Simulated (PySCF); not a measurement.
Run record: geometry optimisation, C10H26Ga2Se2.

Method: PBE0-D3(BJ)/def2-SVP geometry optimisation, gas phase (PySCF 2.14.0). Start geometry: GFN2-xTB. The input is one job of a driver script: a line of settings, then coordinates in Å.

Command:
```bash
OMP_NUM_THREADS=2 python probes_run.py task.json out
```

Input:
```
{"job": {"xc": "PBE0", "basis": "def2-SVP", "d3": "d3bj", "grid": 1, "maxiter": 40, "shake": 0.03, "kind": "geom"}, "charge": 0, "multiplicity": 1}
Ga     0.812060    -0.560830     1.495870
C      0.027050    -2.323960     2.127620
C     -0.101820    -3.332290     0.966160
C      2.525560     0.550970     2.116870
C      3.584340    -0.468940     2.101870
Se     1.010500    -0.802030    -1.120350
C      2.165920     0.775940    -1.409260
Ga    -1.254690     0.456000    -1.121800
C     -1.034260     2.094750    -2.279560
C     -0.937230     1.547830    -3.744600
C     -2.773050    -1.038200    -1.195240
C     -3.390000    -1.273880     0.156060
Se    -1.415690     1.166740     1.404770
C     -0.446720     2.874150     1.314810
H     -0.957110    -2.213060     2.598020
H      0.705250    -2.654300     2.941140
H      0.955330    -3.475350     0.562950
H     -0.707680    -2.931630     0.204210
H     -0.458080    -4.299590     1.341210
H      2.182000     0.934870     3.161850
H      2.648140     1.414670     1.486750
H      4.540110    -0.035500     2.438420
H      3.778040    -0.824380     1.069290
H      3.363080    -1.274820     2.783500
H      3.190200     0.531340    -1.042700
H      1.686200     1.671580    -0.868670
H      2.145960     0.940060    -2.426670
H     -0.121210     2.707970    -2.078800
H     -1.888520     2.722970    -2.275860
H     -0.121590     0.894160    -3.917710
H     -1.860390     1.014520    -4.042890
H     -0.761450     2.331470    -4.537460
H     -3.509000    -0.697320    -1.930690
H     -2.290250    -1.968710    -1.588190
H     -4.137480    -2.067480     0.060860
H     -2.652730    -1.537360     0.906220
H     -3.919140    -0.301080     0.523450
H     -0.484930     3.200230     0.276980
H      0.641130     2.741650     1.453360
H     -0.810310     3.572030     1.981060
```

Output:
```
step   0  E = -9046.72134065  max force = 0.074643
step   1  E = -9046.77172887  max force = 0.017291
step   2  E = -9046.77692738  max force = 0.006085
step   3  E = -9046.77772004  max force = 0.002310
step   4  E = -9046.77787544  max force = 0.001568
step   5  E = -9046.77794006  max force = 0.000851
step   6  E = -9046.77796915  max force = 0.000611
step   7  E = -9046.77800055  max force = 0.000734
step   8  E = -9046.77802181  max force = 0.000553
step   9  E = -9046.77803432  max force = 0.000514
step  10  E = -9046.77803677  max force = 0.000310
optimisation converged
```

Energies in Eh; «max force» is the largest Cartesian gradient component in Eh/bohr.

Question: Give the first gradient maximum in eV/Å.

Answer: With 1 Eh/bohr = 51.422 eV/Å, 3.838 eV/Å.

Question: How much energy does the optimisation release, in eV?

Answer: E(step 0) − E(last step) = 0.056696 Eh, which is 1.543 eV.

Summary of the converged run: final energy -9046.77804 Eh after 10 steps; dipole 2.35 D.

Time: 17 min wall, 38 min CPU; peak memory 4.5 GiB. Hardware: 2 threads, AMD EPYC 9R45 (x86_64) (shared host).
Labels such as C1 count atoms from 1, the log's own numbers from 0.
